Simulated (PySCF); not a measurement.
**Stretching AtN**

Set-up: basis At def2-SVP with ECP60, N def2-SVP; scalar-relativistic core potentials; PySCF 2.14. Energies in eV from At + N in their ground configurations at the same level. State: ³Σ⁻ (triplet), unpaired electrons π ↑↑.

```tsv
R (Å)	PBE	ωB97X
1.826	-1.128	-0.350
1.911	-1.727	-0.919
1.996	-2.050	-1.221
2.059	-2.163	-1.323
2.123	-2.195	-1.350
2.187	-2.166	-1.321
2.272	-2.061	-1.226
2.378	-1.861	-1.062
2.505	-1.572	-0.862
2.675	-1.177	-0.643
```

Task: Put a parabola through the three lowest points of the PBE curve and estimate Re, k and ωe (reduced mass 13.13 u; 1 eV/Å² = 0.16022 mdyn/Å; ωe = 1302.8·√(k/μ) cm⁻¹).

Result: Through R = 2.059, 2.123, 2.187 Å the second-order coefficient is 7.45 eV/Å², so Re ≈ 2.125 Å, k ≈ 2.39 mdyn/Å and ωe ≈ 555 cm⁻¹. A polynomial fit of higher order to the unrounded PBE energies gives Re = 2.122 Å, k = 2.39 mdyn/Å, ωe = 556 cm⁻¹; anharmonicity and rounding make the difference.

The higher-order fit for each curve: PBE: Re = 2.122 Å, ωe = 556 cm⁻¹, De = 2.19 eV; ωB97X: Re = 2.118 Å, ωe = 537 cm⁻¹, De = 1.35 eV.

⟨S²⟩ of the unrestricted solution departs from its pure value on part of the curve, where spin states mix. These are scalar-relativistic numbers at best; spin–orbit coupling would shift them, the dissociation energy most. The state was picked by a PBE0 search and need not be the measured ground state.
